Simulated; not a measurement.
Consider the hydrogenolysis of a C–Al bond: `CC(C)(C)[CH2][AlH][Cl]` + H₂ → `CC(C)(C)C` + `[AlH2][Cl]`.

Gas-phase electronic energies from the program, PBE0-D4/def2-TZVP geometries. CBS: MP2 limit from def2 TZ/QZ plus the TZ coupled-cluster correction, frozen cores. This one scheme is used for every species. DFT in def2-TZVPP. B3LYP here is the variant with VWN-RPA as its local correlation; programs differ in this. One conformer a species, not always the lowest.

```csv
level,ΔE (kcal/mol)
LDA (SPW92),-4.5
r2SCANh-D4,-5.8
r2SCAN0-D4,-6.4
PBE0,-8.2
B3LYP,-10.6
LC-ωPBE,-8.3
CCSD/def2-SVP,-10.2
MP2/CBS(def2),-4.6
```

(1) What does CCSD(T)/CBS give? (Estimate.)

Largest T1 diagnostic among the species: 0.009.

Answers

(1) The program gave: -6.2 kcal/mol. The listed levels differ from it by 1.7, 0.4, -0.2, -2.0, -4.4, -2.1, -4.0, 1.6 kcal/mol.

From PBE to PBE0 (25 % exact exchange), in def2-TZVPP and without D4, ΔE moves by −1.0 kcal/mol. The D4 term adds +3.8 kcal/mol with B3LYP and +2.2 kcal/mol with PBE0; it sums over pairs of atoms, weighted by their polarisabilities, and B3LYP, whose exchange is more repulsive, gets the larger term.

CCSD(T)/CBS has its own doubt, a few kJ/mol and more with outer-core shells, so smaller differences from it don't rank the levels.

Wall times of runs on species here (2 to 19 atoms): PBE0-D4/def2-TZVP vibrational analysis (2 runs), 0.15 to 2.9 s each on 2 to 4 threads; CCSD(T)/def2-TZVPP single point (4 runs), 0.1 to 32 s each on 2 to 4 threads, plus one NVIDIA H100 GPU for 2 of the runs. They ran on AMD EPYC 7R13 or Arm Neoverse V1 (where recorded). Some hosts and some GPUs were shared, so the times are rough. The program was a development build.
